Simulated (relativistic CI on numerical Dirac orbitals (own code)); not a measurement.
# What each ingredient does to the levels of Hs⁷¹⁺

Base calculation: Dirac-Coulomb-Breit CI, orbitals from a KLI potential per configuration, a model potential for QED, unscaled Slater integrals.

Configuration list (outside the closed core [Ar] 3d10): 4s2 4p6 4d, 4s2 4p6 4f, 4s2 4p5 4d2, 4s2 4p5 4d 4f, 4s 4p6 4d2, 4s 4p6 4d 4f, 4s2 4p6 5s, 4s2 4p6 5p, 4s2 4p6 5d, 4s2 4p5 4d 5s, 4s2 4p6 5f, 4p6 4d2 4f, 4s2 4p6 5g, 4s2 4p5 4d 5p, 4s 4p6 4f 5s, 4s2 4p5 4d 5d, 4s2 4p6 6s, 4p6 4d3, 4p5 4d4, 4p5 4d3 4f, 4p6 4d 4f2, 4p6 4f3, 4p5 4d2 4f2, 4p5 4d 4f3, 4p6 4f2 5s, 4s 4p6 4f2, 4s 4p5 4f3, 4s 4p6 4f 5p, 4s 4p5 4f2 5p, 4p6 4f2 5p. Double excitations out of closed p, d and f shells are left out; levels of such configurations are missing from the list, as are those of other unlisted configurations, and high levels can miss mixing partners. These lack a partner that the ground configuration has and come out too high: 4s2 4p5 4d 5s, 4s2 4p5 4d 5p, 4s2 4p5 4d 5d, 4s2 4p6 5d, 4s2 4p6 5f.

The lowest level and the first level of each name with at least 55 % of one term (blank where a level has no safe partner in the second run):

| Level | Base (eV) | Shift (eV) |
| --- | --- | --- |
| 4s2 4p6 4d 2D_3/2 | 0.000 | 0.000 |
| 4s2 4p6 4d 2D_5/2 | 136.774 | +0.011 |
| 4s2 4p5 4d2 4D°_1/2 | 288.277 | +1.235 |
| 4s2 4p5 4d2 4G°_9/2 | 420.222 | +1.228 |
| 4s2 4p5 4d2 2H°_11/2 | 428.047 | +0.427 |
| 4s2 4p5 4d2 2G°_9/2 | 441.882 | -0.944 |
| 4s2 4p5 4d2 2P°_1/2 | 472.856 | -4.136 |
| 4s2 4p6 4f 2F°_5/2 | 501.557 | -4.201 |
| 4s2 4p6 4f 2F°_7/2 | 517.688 | +0.611 |
| 4s2 4p5 4d2 4G°_11/2 | 556.177 | +1.070 |
| 4s2 4p5 4d 4f 4G_5/2 | 742.658 | +2.986 |
| 4s2 4p5 4d 4f 4D_1/2 | 760.200 | +1.277 |

At this charge energies of transitions that change n are usually good to better than 1 %, and those within a shell (Δn = 0) to a few per cent.

(1) One thing was changed in a second run, which moved the levels as shown. Which?
A. only the first 3 configurations
B. QED terms removed
C. valence Slater integrals scaled by 0.9
D. Breit term removed
E. configuration mixing switched off

## Answers

(1) C. Valence Slater integrals scaled by 0.9. Scaling acts on the splittings between terms and on the mixing, and leaves the fine structure of pure LS terms nearly alone; in jj coupling it moves the levels of one term differently.

LS names give the leading component of a level, which can be under half, so a name can repeat, a term be missing and a line seem to break the LS rules.

Time and hardware: two timed runs behind this took 15 s of wall time each, on one thread of Arm Neoverse V1. The hosts were shared, so the times are rough.
